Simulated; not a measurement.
Reactions of CH7BFNOSi, SMILES `C[SiH2]OB(N)F`.

Isolated molecules relaxed with PBE0-D4/def2-TZVP; ΔE leaves out vibrations. CBS: MP2 limit from def2 TZ/QZ plus the TZ coupled-cluster correction, frozen cores. This one scheme is used for every species. Functionals use def2-TZVPP. Elements past krypton have def2 core potentials. For Ge, Sn, Te outer-core shells are correlated without core-valence functions, which leaves a few kJ/mol of doubt a bond. Scalar relativity is left out up to krypton. Each species was taken in one conformer, which may not be the lowest.

```json
{"reaction": "`C[SiH2]OB(N)F` + `[OH][GeH3]` → `C[SiH2][O][GeH3]` + `NB(O)F`", "r2SCAN-D4 (kcal/mol)": "-0.6"}
{"reaction": "`C[SiH2]OB(N)F` + H₂ → `NBF` + `C[SiH2]O`", "r2SCAN-D4 (kcal/mol)": "26.2"}
{"reaction": "`C[SiH2]OB(N)F` + `[CH3][SnH3]` → `[CH3][SnH2][B](N)F` + `C[SiH2]O`", "r2SCAN-D4 (kcal/mol)": "33.5"}
{"reaction": "`C[SiH2]OB(N)F` + `BN` → `BN[SiH2]C` + `NB(O)F`", "r2SCAN-D4 (kcal/mol)": "15.5"}
{"reaction": "`C[SiH2]OB(N)F` + `C[SiH](O)O` → `C[SiH2][SiH](O)O` + `COB(N)F`", "r2SCAN-D4 (kcal/mol)": "52.4"}
{"reaction": "`C[SiH2]OB(N)F` + `BC` → `CB[SiH2]C` + `NB(O)F`", "r2SCAN-D4 (kcal/mol)": "29.4"}
{"reaction": "`C[SiH2]OB(N)F` + `O[SiH2]F` → `C[SiH2]O[SiH2]F` + `NB(O)F`", "r2SCAN-D4 (kcal/mol)": "-1.3"}
{"reaction": "`C[SiH2]OB(N)F` + `P[TeH]` → `NB(F)[TeH]` + `C[SiH2]OP`", "r2SCAN-D4 (kcal/mol)": "32.5"}
{"reaction": "`C[SiH2]OB(N)F` + `BN[SiH3]` → `BN([SiH3])[SiH2]C` + `NB(O)F`", "r2SCAN-D4 (kcal/mol)": "14.4"}
{"reaction": "`C[SiH2]OB(N)F` + `C[NH][AlH2]` → `C[SiH2][N](C)[AlH2]` + `NB(O)F`", "r2SCAN-D4 (kcal/mol)": "13.0"}
```

Q: Give the CCSD(T)/CBS values in the same order. (Estimate.)

A: The calculation gave: -1.0, 24.9, 31.5, 14.8, 53.4, 30.4, -1.5, 31.5, 13.6, 12.3 kcal/mol.

Largest T1 diagnostic: 0.013, for `[CH3][SnH2][B](N)F`.

Wall-clock times of runs on species here (2 to 15 atoms): PBE0-D4/def2-TZVPP single point (25 runs), 0.05 to 8.5 s each on 2 to 4 threads, plus one NVIDIA H100 GPU for 3 of the runs; PBE0-D4/def2-TZVP vibrational analysis (18 runs), 0.15 s to 4.7 min each on 2 to 4 threads, plus one NVIDIA H100 GPU for one of the runs. They ran on various AMD EPYC, Arm Neoverse and Intel Xeon processors (where recorded). Some hosts and some GPUs were shared, so the times are rough. The program was a development build.
